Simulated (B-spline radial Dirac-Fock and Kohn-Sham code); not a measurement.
## The N4-O23O23 Auger spectrum of Th

System: neutral thorium, [Rn] 6d2 7s2.

Input file task.json (cfg lists n, l and occupation; rrms is the nuclear radius in fm):

```json
{"items": [{
  "Z": 90,
  "q": 0,
  "cfg": [[1, 0, 2], [2, 0, 2], [2, 1, 6], [3, 0, 2], [3, 1, 6], [3, 2, 10], [4, 0, 2], [4, 1, 6], [4, 2, 10], [4, 3, 14], [5, 0, 2], [5, 1, 6], [5, 2, 10], [6, 0, 2], [6, 1, 6], [6, 2, 2], [7, 0, 2]],
  "A": 232,
  "rrms": 5.7848,
  "do": ["binding", "quiet", "double"]
}]}
```

Command: `python xray_run.py task.json out`

Model: Dirac-Fock (average of configuration) total-energy differences with a finite nucleus, the Breit interaction including its frequency dependence, and self-energy and vacuum-polarisation corrections. Program: a B-spline atomic structure program. The two-hole levels come from diagonalising the Coulomb interaction among the jj configurations; intensities are independent-particle Coulomb rates. Kinetic energies are from the vacuum level. Electron correlation is not included. Open outer shells are spectators and are not coupled to the holes.

| kinetic energy (eV) | J | leading jj holes (weight) | leading LS term (weight) | intensity (%) |
| --- | --- | --- | --- | --- |
| 217.5 | 0 | O2O2 (1.00) | ³P0 (0.62) | 11.8 |
| 265.5 | 2 | O2O3 (1.00) | ¹D2 (0.70) | 66.4 |
| 268.2 | 1 | O2O3 (1.00) | ³P1 (1.00) | 0.9 |
| 308.9 | 0 | O3O3 (1.00) | ¹S0 (0.62) | 0.5 |
| 314.1 | 2 | O3O3 (1.00) | ³P2 (0.70) | 20.4 |

The strongest line, by its leading LS label ¹D2, lies at 265.5 eV. The mean weight of the leading component is 1.00 in jj and 0.73 in LS coupling, so jj labels describe these levels better.

Values without a named source are computed, but for edge energies of neutral atoms, which are taken from tables.
